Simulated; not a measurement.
Ionisation ladder of curium, from Cm to Cm21+. Each ion is in the ground configuration listed by NIST, and IE = E(next ion) - E(this ion). Calculated with a radial shooting solver on a logarithmic mesh with Libxc functionals: Dirac Kohn-Sham, exchange-only PBE, spin-unpolarised, spherical densities, finite nucleus; open shells fill j = l - 1/2 first; Fermi nuclear charge, rms radius 5.8153 fm.

species	configuration	IE, Delta-SCF (eV)	-e(HOMO) (eV)	HOMO	<r> HOMO (bohr)	IE, NIST (eV)	kind	error (eV)
Cm	[Rn] 5f7 6d1 7s2	4.724	1.550	6d3/2	3.24	5.992	exp.	-1.268
Cm+	[Rn] 5f7 7s2	11.000	9.766	7s1/2	3.55	12.4	semi-emp.	-1.400
Cm2+	[Rn] 5f8	21.280	14.693	5f7/2	1.32	20.1	semi-emp.	+1.180
Cm3+	[Rn] 5f7	35.649	28.189	5f7/2	1.23	37.7	semi-emp.	-2.051
Cm4+	[Rn] 5f6	53.117	44.864	5f5/2	1.14	51	theory	+2.117
Cm5+	[Rn] 5f5	70.408	61.572	5f5/2	1.10	69	theory	+1.308
Cm6+	[Rn] 5f4	102.06	79.421	5f5/2	1.06	97	theory	+5.1
Cm7+	[Hg] 5f5 6p4	107.15	91.796	5f5/2	1.07	112	theory	-4.8
Cm8+	[Hg] 5f5 6p3	121.59	107.67	5f5/2	1.05	128	theory	-6.4
Cm9+	[Hg] 5f5 6p2	134.16	124.01	5f5/2	1.04	144	theory	-9.8
Cm10+	[Hg] 5f4 6p2	155.03	144.46	5f5/2	1.01	167	theory	-12.0
Cm11+	[Hg] 5f3 6p2	176.72	165.74	5f5/2	0.983	190	theory	-13.3
Cm12+	[Hg] 5f2 6p2	199.16	187.82	5f5/2	0.960	213	theory	-13.8
Cm13+	[Hg] 5f1 6p2	229.66	210.63	5f5/2	0.939	235	theory	-5.3
Cm14+	[Hg] 5f1 6p1	247.87	230.72	5f5/2	0.928	253	theory	-5.1
Cm15+	[Hg] 5f1	263.37	251.18	5f5/2	0.916	272	theory	-8.6
Cm16+	[Hg]	315.39	305.46	6s1/2	1.15	311	theory	+4.4
Cm17+	[Xe] 4f14 5d10 6s1	335.42	325.36	6s1/2	1.14	332	theory	+3.4
Cm18+	[Xe] 4f14 5d10	459.08	444.50	5d5/2	0.763	460	theory	-0.9
Cm19+	[Xe] 4f14 5d9	488.52	473.73	5d5/2	0.755	489	theory	-0.5
Cm20+	[Xe] 4f14 5d8	518.38	503.38	5d5/2	0.748	518	theory	+0.4
Cm21+	[Xe] 4f14 5d7	548.65	533.45	5d5/2	0.741	550	theory	-1.4

Reference values: NIST Atomic Spectra Database (exp. = measured, semi-emp. = semi-empirical, theory = theoretical value adopted there). Errors are taken from the NIST values before rounding. The ionisation energy per charge of the ion left behind rises most, in proportion, at Cm18+ ([Xe] 4f14 5d10), from 18.634 to 24.162 eV. Against the entries that are not theoretical the mean signed error is -8.0 % and the largest -21.2 %. Spin polarisation and multiplet splitting are left out, so open shells lie too high by an amount that depends on their filling.

Beside tabulated values, note that spin-unpolarised runs miss the spin-polarisation part of the exchange energy of open shells.

Timing: 23 timed runs behind this took 0.14 to 0.19 s of wall time each (median 0.17 s), on one thread (processor not recorded).
